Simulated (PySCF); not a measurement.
Isomers of C7H15B, mass 110.127 u with the commonest isotopes. Theory: PySCF, PBE0-D3(BJ)/def2-SVP geometry optimisation, gas phase. One conformer each, none proved a minimum here; rigid rotors.

Question: Order these by rotational constant B, largest first.
A. `[CH2:1]=[CH:2][CH2:3][B:4]([CH3:5])[CH2:6][CH2:7][CH3:8]` with C1–C2–C3–B4 -107°, C2–C3–B4–C5 -174°, C3–B4–C6–C7 177°, B4–C6–C7–C8 179°
B. `[BH2:1][CH:2]1[CH2:3][CH2:4][CH2:5][CH2:6][CH2:7][CH2:8]1` with H–B1–C2–C3 20° and -167°, B1–C2–C3–C4 -134°, C2–C3–C4–C5 -70°, C3–C4–C5–C6 52°, C4–C5–C6–C7 -69°
C. `[CH3:1][B:2]([CH3:3])[CH2:4][CH:5]=[C:6]([CH3:7])[CH3:8]` with C1–B2–C4–C5 -179°, B2–C4–C5–C6 98°
D. `[CH3:1][CH2:2][B:3]1[CH2:4][CH2:5][CH2:6][CH2:7][CH2:8]1` with C1–C2–B3–C4 -157°, C2–B3–C4–C5 -159°, B3–C4–C5–C6 -41°, C4–C5–C6–C7 60°, C5–C6–C7–C8 -59°
E. `[BH2:1][CH2:2]/[C:3]([CH3:4])=[C:5](\[CH3:6])[CH2:7][CH3:8]` with H–B1–C2–C3 -84° and 112°, B1–C2–C3–C4 103°, C3–C5–C7–C8 -99°
F. `[CH3:1][CH2:2][C@@H:3]1[CH2:4][BH:5][CH2:6][C@@H:7]1[CH3:8]` with C1–C2–C3–C4 -65°, C2–C3–C4–B5 -158°, C3–C4–B5–C6 9°, C4–B5–C6–C7 15°, B5–C6–C7–C8 90°

Answer: B (1767 MHz), E (1688 MHz), F (1508 MHz), D (1243 MHz), A (1049 MHz), C (941.9 MHz).

Question: Order these by dipole moment, smallest first.
A. `[CH3:1][CH2:2][B:3]1[CH2:4][CH2:5][CH2:6][CH2:7][CH2:8]1` with C1–C2–B3–C4 -157°, C2–B3–C4–C5 -159°, B3–C4–C5–C6 -41°, C4–C5–C6–C7 60°, C5–C6–C7–C8 -59°
B. `[BH2:1][CH2:2]/[C:3]([CH3:4])=[C:5](\[CH3:6])[CH2:7][CH3:8]` with H–B1–C2–C3 -84° and 112°, B1–C2–C3–C4 103°, C3–C5–C7–C8 -99°
C. `[CH3:1][CH2:2][C@@H:3]1[CH2:4][BH:5][CH2:6][C@@H:7]1[CH3:8]` with C1–C2–C3–C4 -65°, C2–C3–C4–B5 -158°, C3–C4–B5–C6 9°, C4–B5–C6–C7 15°, B5–C6–C7–C8 90°
D. `[CH2:1]=[CH:2][CH2:3][B:4]([CH3:5])[CH2:6][CH2:7][CH3:8]` with C1–C2–C3–B4 -107°, C2–C3–B4–C5 -174°, C3–B4–C6–C7 177°, B4–C6–C7–C8 179°
E. `[CH3:1][B:2]([CH3:3])[CH2:4][CH:5]=[C:6]([CH3:7])[CH3:8]` with C1–B2–C4–C5 -179°, B2–C4–C5–C6 98°
F. `[CH3:1][C:2]([CH3:3])([CH3:4])[BH:5][CH:6]1[CH2:7][CH2:8]1` with C2–B5–C6–C7 141°

Answer: A (0.11 D), E (0.25 D), C (0.51 D), D (0.63 D), F (0.77 D), B (2.41 D).

Question: Order these by rotational constant A, largest first.
A. `[CH3:1][CH2:2][B:3]1[CH2:4][CH2:5][CH2:6][CH2:7][CH2:8]1` with C1–C2–B3–C4 -157°, C2–B3–C4–C5 -159°, B3–C4–C5–C6 -41°, C4–C5–C6–C7 60°, C5–C6–C7–C8 -59°
B. `[CH2:1]=[CH:2][CH2:3][B:4]([CH3:5])[CH2:6][CH2:7][CH3:8]` with C1–C2–C3–B4 -107°, C2–C3–B4–C5 -174°, C3–B4–C6–C7 177°, B4–C6–C7–C8 179°
C. `[BH2:1][CH2:2]/[C:3]([CH3:4])=[C:5](\[CH3:6])[CH2:7][CH3:8]` with H–B1–C2–C3 -84° and 112°, B1–C2–C3–C4 103°, C3–C5–C7–C8 -99°
D. `[CH3:1][CH2:2][C@@H:3]1[CH2:4][BH:5][CH2:6][C@@H:7]1[CH3:8]` with C1–C2–C3–C4 -65°, C2–C3–C4–B5 -158°, C3–C4–B5–C6 9°, C4–B5–C6–C7 15°, B5–C6–C7–C8 90°
E. `[CH3:1][C:2]([CH3:3])([CH3:4])[BH:5][CH:6]1[CH2:7][CH2:8]1` with C2–B5–C6–C7 141°
F. `[BH2:1][CH:2]1[CH2:3][CH2:4][CH2:5][CH2:6][CH2:7][CH2:8]1` with H–B1–C2–C3 20° and -167°, B1–C2–C3–C4 -134°, C2–C3–C4–C5 -70°, C3–C4–C5–C6 52°, C4–C5–C6–C7 -69°

Answer: A (3683 MHz), E (3583 MHz), D (3170 MHz), F (2862 MHz), C (2653 MHz), B (2475 MHz).

```
              SMILES  point group  Ia (u·Å²)  Ib (u·Å²)  Ic (u·Å²)      κ  μa (D)  μb (D)  μc (D)
     BC/C(C)=C(\C)CC           C1     190.53     299.39     367.51  -0.51    1.18    0.42    2.05
CC[C@@H]1CBC[C@@H]1C           C1     159.41     335.08     423.90  -0.68    0.27    0.36    0.23
         C=CCB(C)CCC           C1     204.15     481.85     651.65  -0.68    0.37    0.49    0.16
          CCB1CCCCC1           C1     137.24     406.55     512.05  -0.81    0.07    0.06    0.05
      CC(C)(C)BC1CC1      near Cs     141.04     480.67     488.85  -0.99    0.62    0.07    0.44
          BC1CCCCCC1           C1     176.61     286.06     410.78  -0.34    0.87    0.09    0.02
       CB(C)CC=C(C)C           C1     140.15     536.55     571.11  -0.96    0.14    0.06    0.20
```

Time and hardware: 7 timed runs behind this (PBE0-D3(BJ)/def2-SVP geometry optimisation; inputs of 23 atoms) needed 1.7 to 9.5 min of wall time each (median 2.7 min), on one thread of Arm Neoverse V2 or Intel Xeon at 2.7 GHz. The hosts were shared with other jobs.
